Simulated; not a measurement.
**Worked example: CH8O2Si2 + B(SH)2 → CH7O2Si2 + BH(SH)2**

Species: CH8O2Si2 `O[SiH2]C[SiH2]O`, singlet; B(SH)2, doublet; CH7O2Si2 `O[SiH]C[SiH2]O`, doublet; BH(SH)2, singlet. A radical takes H: the energy is the difference in strength between the Si–H bond broken and the B–H bond made.

Shapes, held fixed at every level: PBE0-D4/def2-TZVP. Flexible molecules stand in one conformer, not always the lowest. Programs: an electronic-structure code. Electronic energies: no zero-point or thermal term.

At CCSD(T)/CBS estimate; 1 Eh = 2625.50 kJ/mol:

| species | energy (Eh) |
| --- | --- |
| CH8O2Si2 | -771.487062 |
| B(SH)2 | -821.524188 |
| CH7O2Si2 | -770.824341 |
| BH(SH)2 | -822.200004 |

Task: Work out ΔE of the reaction at this level.

Result: 
1. Products less reactants: (-770.824341) + (-822.200004) − [(-771.487062) + (-821.524188)] = -0.013095 Eh = -34.4 kJ/mol.

Other levels give -40.4 (PBE-D4/def2-TZVPP) to -33.7 kJ/mol (CCSD/def2-TZVPP). No measured value is set beside it here. Open shells run unrestricted. The CBS estimate extrapolates MP2 from def2-TZVPP and def2-QZVPP and adds CCSD(T) − MP2 in the triple-zeta set, cores frozen.

Timing: 23 of the runs behind this (inputs of 5 to 13 atoms) needed 1.8 s to 2.2 min of wall time each (median 11 s), on 2 threads of AMD EPYC 7R13 (where recorded), plus one NVIDIA H100 GPU for 12 of the runs. Some hosts and some GPUs were shared, and the program was a development build.
